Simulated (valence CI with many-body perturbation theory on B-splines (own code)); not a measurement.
# Ac73+: electric-dipole lines

Level of theory: configuration interaction combined with many-body perturbation theory (CI+MBPT): six valence electrons over a frozen Dirac-Fock core [Ne], radial functions for each j: 9 s, 9 p, 8 d, 6 f, 3 g, 1 h, with the one-electron correlation potential Σ1 (screened to all orders), the two-electron term Σ2, the three-electron term Σ3, Breit, model QED; selected single and double excitations, second order for the rest, scaled by the run's own slope (own B-spline code, finite nucleus).

No measured spectrum was set against this ion. As an estimate, large intervals hold to a few tenths of a per cent, small ones and those within an open d or f shell to about a per cent. Among the levels kept, up to 1200 cm⁻¹ of a level comes from second order outside the variational space, and about a tenth of that is noise between levels of different J, which matters for small intervals.

Lines 51 to 100 of 165 in falling wavelength, among levels below 1407.0 eV, chosen from the strongest by gf and those to the six lowest levels. Wavelengths and rates use the calculated energies. Electric multipoles are in the length gauge with retardation, E1 and E2 with the static RPA response of the core. Weak lines are less certain than strong ones. Lines between different terms over intervals too small for the method are left out, as are lines whose strength nearly cancels. The highest levels of a list are the least certain.

Levels are named by their leading jj configuration (3d3/2^4 stands for four electrons in 3d with j = 3/2), which in mixed levels can hold well under half, so a name can repeat and another be missing. Letters in brackets count levels of one name in rising energy.

```
λ vac (Å)                               Upper                           Lower   A (s⁻¹)  S (a.u.)
    38.91      (3s^2 3p1/2^2 3d3/2 3d5/2) J=3  (3s^2 3p1/2^2 3p3/2 3d5/2) J=4  8.69e+09  1.77e-03
    38.53      (3s^2 3p1/2^2 3d3/2 3d5/2) J=2  (3s^2 3p1/2^2 3p3/2 3d5/2) J=2  7.68e+08  1.08e-04
    38.44  (3s^2 3p1/2 3p3/2^2 3d3/2) J=2 [b]        (3s^2 3p1/2 3p3/2^3) J=1  6.02e+08  8.43e-05
    37.72  (3s^2 3p1/2 3p3/2^2 3d3/2) J=3 [b]        (3s^2 3p1/2 3p3/2^3) J=2  2.31e+09  4.28e-04
    37.70      (3s^2 3p1/2^2 3d3/2 3d5/2) J=1  (3s^2 3p1/2^2 3p3/2 3d5/2) J=2  2.04e+10  1.62e-03
    37.44  (3s^2 3p1/2 3p3/2^2 3d5/2) J=4 [b]      (3s^2 3p1/2^2 3d5/2^2) J=4  1.05e+08  2.44e-05
    37.28          (3s^2 3p1/2^2 3d3/2^2) J=0  (3s^2 3p1/2^2 3p3/2 3d3/2) J=1  6.62e+10  1.69e-03
    37.06      (3s^2 3p1/2 3p3/2^2 3d5/2) J=5      (3s^2 3p1/2^2 3d5/2^2) J=4  3.68e+07  1.02e-05
    36.73      (3s^2 3p1/2 3p3/2^2 3d3/2) J=4  (3s^2 3p1/2^2 3d3/2 3d5/2) J=4  9.00e+07  1.98e-05
    36.70      (3s^2 3p1/2^2 3d3/2 3d5/2) J=4  (3s^2 3p1/2^2 3p3/2 3d5/2) J=4  2.98e+10  6.53e-03
    36.43  (3s^2 3p1/2 3p3/2^2 3d3/2) J=2 [c]        (3s^2 3p1/2 3p3/2^3) J=2  3.34e+09  3.99e-04
    34.39  (3s^2 3p1/2 3p3/2^2 3d3/2) J=1 [c]        (3s^2 3p1/2 3p3/2^3) J=1  1.14e+10  6.87e-04
    33.95  (3s^2 3p1/2 3p3/2^2 3d3/2) J=1 [d]        (3s^2 3p1/2 3p3/2^3) J=2  4.29e+09  2.49e-04
    33.33            (3s^2 3p1/2 3p3/2^3) J=2  (3s^2 3p1/2^2 3p3/2 3d5/2) J=2  1.74e+08  1.59e-05
    26.79  (3s^2 3p1/2 3p3/2^2 3d5/2) J=3 [a]        (3s^2 3p1/2 3p3/2^3) J=2  2.31e+09  1.53e-04
    25.60  (3s^2 3p1/2 3p3/2^2 3d5/2) J=1 [a]        (3s^2 3p1/2 3p3/2^3) J=2  1.86e+11  4.61e-03
    25.09          (3s^2 3p1/2^2 3d5/2^2) J=2  (3s^2 3p1/2^2 3p3/2 3d5/2) J=1  3.80e+11  1.48e-02
    25.01  (3s^2 3p1/2 3p3/2^2 3d5/2) J=1 [a]        (3s^2 3p1/2 3p3/2^3) J=1  1.19e+11  2.75e-03
    24.96          (3s^2 3p1/2^2 3d5/2^2) J=4  (3s^2 3p1/2^2 3p3/2 3d5/2) J=3  1.02e+12  7.08e-02
    24.88      (3s^2 3p1/2 3p3/2^2 3d5/2) J=0        (3s^2 3p1/2 3p3/2^3) J=1  2.96e+11  2.25e-03
    24.77      (3s^2 3p1/2^2 3d3/2 3d5/2) J=3  (3s^2 3p1/2^2 3p3/2 3d3/2) J=3  1.16e+11  6.09e-03
    24.66      (3s^2 3p1/2^2 3p3/2 3d5/2) J=2      (3s^2 3p1/2^2 3p3/2^2) J=2  4.55e+11  1.69e-02
    24.51  (3s^2 3p1/2 3p3/2^2 3d5/2) J=2 [a]        (3s^2 3p1/2 3p3/2^3) J=2  1.23e+10  4.46e-04
    24.35          (3s^2 3p1/2^2 3d5/2^2) J=2  (3s^2 3p1/2^2 3p3/2 3d5/2) J=3  2.03e+11  7.23e-03
    24.21      (3s^2 3p1/2^2 3d3/2 3d5/2) J=3  (3s^2 3p1/2^2 3p3/2 3d3/2) J=2  5.84e+11  2.87e-02
    24.18  (3s^2 3p1/2 3p3/2^2 3d3/2) J=1 [b]      (3s^2 3p1/2^2 3d3/2^2) J=0  3.28e+08  6.88e-06
    24.17  (3s^2 3p1/2 3p3/2^2 3d5/2) J=3 [a]  (3s^2 3p1/2^2 3d3/2 3d5/2) J=2  1.32e+08  6.45e-06
    24.11  (3s^2 3p1/2 3p3/2^2 3d5/2) J=3 [b]        (3s^2 3p1/2 3p3/2^3) J=2  2.25e+09  1.09e-04
    24.10      (3s^2 3p1/2^2 3d3/2 3d5/2) J=2  (3s^2 3p1/2^2 3p3/2 3d3/2) J=3  3.11e+10  1.08e-03
    24.10      (3s^2 3p1/2^2 3d3/2 3d5/2) J=2  (3s^2 3p1/2^2 3p3/2 3d3/2) J=1  4.58e+11  1.58e-02
    24.08      (3s^2 3p1/2^2 3p3/2 3d5/2) J=1      (3s^2 3p1/2^2 3p3/2^2) J=0  7.51e+11  1.55e-02
    23.97  (3s^2 3p1/2 3p3/2^2 3d5/2) J=2 [a]        (3s^2 3p1/2 3p3/2^3) J=1  4.16e+10  1.41e-03
    23.92  (3s^2 3p1/2 3p3/2^2 3d5/2) J=2 [b]        (3s^2 3p1/2 3p3/2^3) J=2  2.70e+11  9.13e-03
    23.86      (3s^2 3p1/2^2 3d3/2 3d5/2) J=4  (3s^2 3p1/2^2 3p3/2 3d3/2) J=3  8.05e+11  4.86e-02
    23.79  (3s^2 3p1/2 3p3/2^2 3d5/2) J=1 [b]        (3s^2 3p1/2 3p3/2^3) J=2  4.02e+11  8.01e-03
    23.78      (3s^2 3p1/2^2 3d3/2 3d5/2) J=1  (3s^2 3p1/2^2 3p3/2 3d3/2) J=0  3.99e+11  7.95e-03
    23.77      (3s^2 3p1/2^2 3d3/2 3d5/2) J=1  (3s^2 3p1/2^2 3p3/2 3d3/2) J=1  3.71e+11  7.38e-03
    23.70  (3s^2 3p1/2 3p3/2^2 3d5/2) J=4 [b]  (3s^2 3p1/2^2 3d3/2 3d5/2) J=4  4.22e+08  2.50e-05
    23.62      (3s^2 3p1/2^2 3p3/2 3d5/2) J=3      (3s^2 3p1/2^2 3p3/2^2) J=2  1.34e+12  6.10e-02
    23.58      (3s^2 3p1/2^2 3d3/2 3d5/2) J=2  (3s^2 3p1/2^2 3p3/2 3d3/2) J=2  2.90e+11  9.38e-03
    23.55      (3s^2 3p1/2 3p3/2^2 3d5/2) J=5  (3s^2 3p1/2^2 3d3/2 3d5/2) J=4  1.58e+09  1.12e-04
    23.53  (3s^2 3p1/2 3p3/2^2 3d5/2) J=3 [a]  (3s^2 3p1/2^2 3d3/2 3d5/2) J=3  1.54e+08  6.93e-06
    23.52          (3s^2 3p1/2^2 3d5/2^2) J=0  (3s^2 3p1/2^2 3p3/2 3d5/2) J=1  1.78e+12  1.14e-02
    23.51  (3s^2 3p1/2 3p3/2^2 3d5/2) J=1 [a]  (3s^2 3p1/2^2 3d3/2 3d5/2) J=1  3.45e+08  6.64e-06
    23.45  (3s^2 3p1/2 3p3/2^2 3d5/2) J=3 [c]        (3s^2 3p1/2 3p3/2^3) J=2  1.64e+12  7.28e-02
    23.41          (3s^2 3p1/2^2 3d5/2^2) J=4  (3s^2 3p1/2^2 3p3/2 3d5/2) J=4  3.89e+11  2.21e-02
    23.41  (3s^2 3p1/2 3p3/2^2 3d5/2) J=2 [b]        (3s^2 3p1/2 3p3/2^3) J=1  1.06e+12  3.36e-02
    23.39      (3s^2 3p1/2 3p3/2^2 3d5/2) J=0  (3s^2 3p1/2^2 3d3/2 3d5/2) J=1  1.72e+09  1.09e-05
    23.35  (3s^2 3p1/2 3p3/2^2 3d5/2) J=2 [c]        (3s^2 3p1/2 3p3/2^3) J=2  1.17e+12  3.68e-02
    23.33          (3s^2 3p1/2^2 3d5/2^2) J=2  (3s^2 3p1/2^2 3p3/2 3d5/2) J=2  1.02e+12  3.20e-02
```

The calculation behind this took 7.6 min of wall time on one thread of Intel Xeon at 2.3 GHz. The host was shared with other jobs.
